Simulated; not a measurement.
Consider the ligand exchange at a B–S bond: `BS[SiH2]OC` + `N[SiH](F)F` → `BN[SiH](F)F` + `CO[SiH2]S`.

Program: an electronic-structure code. Geometries: PBE0-D4/def2-TZVP. ΔE: electronic, gas phase. CCSD(T)/CBS adds triple-zeta CCSD(T) − MP2 to the extrapolated MP2 energy (def2 sets, frozen cores). This one scheme is used for every species. DFT in def2-TZVPP. Each species was taken in one conformer, which may not be the lowest.

`BS[SiH2]OC`:

```xyz
12

B     2.166    0.007    1.229
S     1.648    0.958   -0.182
Si   -0.460    1.095    0.250
O    -1.221   -0.336    0.050
C    -1.282   -1.032   -1.176
H     3.320   -0.287    1.290
H     1.390   -0.315    2.077
H    -0.665    1.479    1.660
H    -0.980    2.111   -0.703
H    -1.926   -1.901   -1.039
H    -0.289   -1.374   -1.485
H    -1.701   -0.406   -1.971
```

`N[SiH](F)F`:

```xyz
7

N    -0.181    0.925   -0.466
Si    0.106   -0.598    0.192
F     1.658   -0.902    0.074
F    -0.209   -0.720    1.746
H    -1.100    1.203   -0.764
H     0.419    1.714   -0.290
H    -0.694   -1.623   -0.492
```

`BN[SiH](F)F`:

Cartesian coordinates in Å:
```
B -1.317 0.203 -0.810
N -0.485 -0.431 0.127
Si 1.117 0.055 0.492
F 1.236 0.434 2.026
F 2.108 -1.164 0.286
H -2.424 -0.209 -0.993
H -0.893 1.149 -1.408
H -0.864 -1.228 0.621
H 1.523 1.190 -0.341
```

`CO[SiH2]S`:

```xyz
10

C     1.482    0.724   -0.306
O     0.641   -0.371   -0.020
Si   -0.915   -0.187    0.462
S    -1.887   -2.070    0.485
H     2.394    0.341   -0.766
H     1.009    1.426   -1.003
H     1.754    1.267    0.606
H    -1.590    0.762   -0.464
H    -1.008    0.313    1.857
H    -1.880   -2.204   -0.852
```

| level | ΔE (kJ/mol) |
| --- | --- |
| BLYP-D4 | -35.6 |
| BHLYP-D4 | -39.1 |
| ωB97X-V | -36.6 |
| BHLYP | -42.4 |
| LC-ωPBE | -36.9 |
| RPA@PBE/def2-TZVPP | -39.1 |
| SCS-MP2/def2-TZVPP | -37.3 |
| HF/def2-QZVPP | -46.1 |

(1) What does CCSD(T)/CBS give? (Estimate.)

Largest T1 diagnostic among the species: 0.013.

## Answers

(1) Computed: -34.8 kJ/mol. The listed levels differ from it by -0.8, -4.3, -1.8, -7.6, -2.1, -4.3, -2.5, -11.3 kJ/mol.

At CCSD(T), def2-SVP lies −10.1 kJ/mol from the extrapolated value and def2-TZVPP −2.3 kJ/mol. The D4 term adds +3.6 kJ/mol with B3LYP and +2.0 kJ/mol with PBE0; it sums over pairs of atoms, weighted by their polarisabilities, and B3LYP, whose exchange is more repulsive, gets the larger term.

CCSD(T)/CBS has its own doubt, a few kJ/mol and more with outer-core shells, so smaller differences from it don't rank the levels.

B3LYP here is the variant with VWN-RPA as its local correlation; programs differ in this.

Wall-clock times of runs on species here (7 to 12 atoms): BLYP-D4/def2-TZVPP single point (4 runs), 1.6 to 4.2 s each on 2 to 4 threads; LC-wPBE/def2-TZVPP single point (4 runs), 3.2 to 6 s each on 2 to 4 threads; CCSD(T)/def2-SVP single point (4 runs), 3.2 to 9 s each on 2 to 4 threads; CCSD(T)/def2-QZVPP single point (2 runs), 6 to 14 s each on one NVIDIA H100 GPU, with 2 threads; MP2/def2-QZVPP single point (2 runs), 25 to 45 s each on 2 to 4 threads; PBE0-D4/def2-TZVP vibrational analysis (4 runs), 42 s to 5.7 min each on 2 to 4 threads, plus one NVIDIA H100 GPU for one of the runs. They ran on various AMD EPYC and Intel Xeon processors. The hosts and some GPUs were shared with other jobs. The program was a development build.
